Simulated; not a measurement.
All-electron atom: the thorium ion Th57+ in [Ar] 3d10 4s2 4p3. Method: scalar-relativistic Kohn-Sham, LDA (Slater exchange, VWN5 correlation), spin-polarised, spherical densities, finite nucleus; open shells are filled with parallel spins first (spin-orbit coupling, left out, can overturn this in heavy ions); Fermi nuclear charge, rms radius 5.7848 fm; computed with a radial shooting solver on a logarithmic mesh with Libxc functionals.

Unscreened Slater integrals over Kohn-Sham orbitals (eV). They are taken over the spin-up orbitals. Empty in this configuration: 4d.

F0(4p,4p): 78.681
F2(4p,4p): 40.676
F0(4p,4s): 80.119
G1(4p,4s): 53.606
F0(4p,3d): 99.361
F2(4p,3d): 29.415
G1(4p,3d): 9.5155
G3(4p,3d): 9.7086
F0(4p,3p): 97.656
F2(4p,3p): 31.348
G0(4p,3p): 8.6177
G2(4p,3p): 10.322
F0(4p,4d): 79.151
F2(4p,4d): 40.215
G1(4p,4d): 49.458
G3(4p,4d): 31.887
F0(4s,4s): 81.722
F0(4s,3d): 101.99
G2(4s,3d): 10.097
F0(4s,3p): 100.19
G1(4s,3p): 10.464
F0(4s,4d): 80.679
G2(4s,4d): 39.907
F0(3d,3d): 177.83
F2(3d,3d): 91.252
F4(3d,3d): 58.865
F0(3d,3p): 166.31
F2(3d,3p): 79.935
G1(3d,3p): 86.802
G3(3d,3p): 57.610
F0(3d,4d): 101.69
F2(3d,4d): 31.473
F4(3d,4d): 16.093
G0(3d,4d): 9.9073
G2(3d,4d): 12.899
G4(3d,4d): 10.252
F0(3p,3p): 159.74
F2(3p,3p): 79.662
F0(3p,4d): 99.020
F2(3p,4d): 31.459
G1(3p,4d): 7.7426
G3(3p,4d): 8.2105
F0(4d,4d): 79.927
F2(4d,4d): 40.510
F4(4d,4d): 27.681

Derived for the open shells (J is the average intra-shell exchange parameter used in DFT+U). 4p: J = F2/5 = 8.135 eV.

Timing: the calculation behind this took 0.18 s (wall time) on one thread (processor not recorded).
